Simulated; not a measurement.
Reactions of CH5ClOSi (`O[SiH2]CCl`).

Calculated with an electronic-structure code (gas phase, PBE0-D4/def2-TZVP geometries, no zero-point term in ΔE). CBS: MP2 limit from def2 TZ/QZ plus the TZ coupled-cluster correction, frozen cores. This one scheme is used for every species, atoms too. DFT in def2-TZVPP. No spin–orbit coupling; open shells (•) take unrestricted orbitals. Spin–orbit coupling would lower the free atoms: a little for C, Cl, O, Si. For Ge outer-core shells are correlated without core-valence functions, so the limit isn't a true one: a few kJ/mol of doubt a bond, and 10 to 20 or more in all where bonds break to atoms. Scalar relativity is left out up to krypton. Each species was taken in one conformer, which may not be the lowest.

```tsv
reaction	ωB97M-V (eV)
`O[SiH2]CCl` + HCl → `ClC[SiH2]Cl` + H₂O	-0.05
`O[SiH2]CCl` + `C=CC(O)(F)F` → `O[SiH2]C(O)(F)F` + `C=CCCl`	0.36
`O[SiH2]CCl` + `O[SiH2]C#[C][GeH3]` → `O[SiH2][SiH2]CCl` + `OC#[C][GeH3]`	2.46
`O[SiH2]CCl` + `CBN` → `CB(N)CCl` + `O[SiH3]`	0.02
`O[SiH2]CCl` → C• + Cl• + 5 H• + O• + Si•	32.35
`O[SiH2]CCl` + `C=C[SiH2][SiH2]F` → `O[SiH2][SiH2][SiH2]F` + `C=CCCl`	0.29
`O[SiH2]CCl` → `OC[SiH2]Cl`	0.32
`O[SiH2]CCl` + `CCl` → `ClCCCl` + `O[SiH3]`	0.34
`O[SiH2]CCl` → `[CH2][SiH2]O`• + Cl•	3.70
`O[SiH2]CCl` + `OCB[SiH3]` → `OC[SiH2]CCl` + `OB[SiH3]`	-0.29
```

Problem. Give the CCSD(T)/CBS values in the same order. (An estimate is asked.)

Solution. The calculation gave: -0.07, 0.36, 2.55, 0.00, 32.35, 0.25, 0.37, 0.31, 3.67, -0.26 eV.

Largest T1 diagnostic: 0.014, for `OB[SiH3]`.

Wall times of runs on species here (2 to 12 atoms): PBE0-D4/def2-TZVPP single point (22 runs), 0.2 to 7.5 s each; wB97M-V/def2-TZVPP single point (22 runs), 0.55 to 23 s each; PBE0-D4/def2-TZVP relaxation (22 runs), 0.65 s to 1.9 min each; PBE0-D4/def2-TZVP vibrational analysis (18 runs), 0.8 s to 4 min each. They ran on 2 to 4 threads of various AMD EPYC, Arm Neoverse and Intel Xeon processors (where recorded). Some hosts were shared, so the times are rough. The program was a development build.
